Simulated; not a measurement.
Reaction (redistribution): `C[O][Ga]([OH])[O]C` + `[NH2][SbH][SH]` → `C[O][Ga]([SH])[O]C` + `[NH2][SbH][OH]`

Calculated with an electronic-structure code (gas phase, PBE0-D4/def2-TZVP geometries, no zero-point term in ΔE). CCSD(T)/CBS is the MP2 limit (def2-TZVPP, def2-QZVPP) plus CCSD(T) − MP2 in def2-TZVPP, frozen cores. DFT in def2-TZVPP. def2 core potentials past Kr. For Ga, Sb outer-core shells are correlated without core-valence functions, which leaves a few kJ/mol of doubt a bond. Scalar relativity is left out up to krypton. Each species was taken in one conformer, which may not be the lowest.

```tsv
level	ΔE (eV)
PBE-D4	-0.01
r2SCAN-D4	-0.02
ωB97M-V	-0.02
PBE0	0.02
CCSD/def2-TZVPP	0.03
CCSD(T)/def2-TZVPP	0.02
SCS-MP2/def2-QZVPP	0.03
MP2/CBS(def2)	0.03
```

What does CCSD(T)/CBS give? (Best estimate.)

The program gave: 0.00 eV. The listed levels differ from it by -0.01, -0.02, -0.02, 0.02, 0.03, 0.02, 0.03, 0.03 eV.

Largest T1 diagnostic among the species: 0.014.

CCSD(T)/CBS has its own doubt, a few kJ/mol and more with outer-core shells, so smaller differences from it don't rank the levels.

Wall times of runs on species here: PBE0-D4/def2-TZVP vibrational analysis (2 runs), 80 s to 1.8 min each. They ran on 2 threads of Arm Neoverse V1. Shared hosts; development build.
